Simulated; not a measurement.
Relaxation path of Hf3O (start arrangement: planar ring, atoms in the order Hf-Hf-Hf-O). Calculation: PBE0-D3(BJ)/def2-TZVP with def2 ECPs, restricted.

```xyz
4

Hf     2.1411     0.0000     0.0000
Hf     0.0000     2.1411     0.0000
Hf    -2.1411     0.0000     0.0000
O      0.0000    -2.1411     0.0000
```
Charge 0, spin multiplicity 1.

Energy above the end point at the optimiser's evaluations (trial steps that it rejected included):

(evaluation, kcal/mol): (1, 225.31); (2, 159.04); (3, 125.16); (4, 99.58); (5, 35.77); (6, 0.78); (7, 0.43); (8, 0.04); (9, 0.06); (10, 0.00); (11, 0.00)

Distances along the way (Å):

| evaluation | Hf1–Hf3 | Hf1–O4 | Hf3–O4 |
|---|---|---|---|
| 1 | 4.28 | 3.03 | 3.03 |
| 3 | 3.72 | 2.59 | 2.59 |
| 5 | 3.10 | 2.21 | 2.21 |
| 7 | 2.82 | 1.92 | 1.92 |
| 9 | 2.87 | 1.92 | 1.92 |
| 11 | 2.85 | 1.91 | 1.91 |

Outcome: the atoms rearrange to a network that is planar, 5 bonds (1 Hf with 2 neighbours, 2 Hf with 3 neighbours, 1 O with 2 neighbours); first-order saddle, 50i cm⁻¹ (C2v). Spin–orbit coupling is left out, which matters for heavy atoms. The multiplicity was held at 1; other spin states were not compared, and one may lie lower. The symmetry of the start probably held the run here. Following the imaginary mode down leads 0.90 kcal/mol lower, to a minimum (three-dimensional, 5 bonds (1 Hf with 2 neighbours, 2 Hf with 3 neighbours, 1 O with 2 neighbours); Cs).
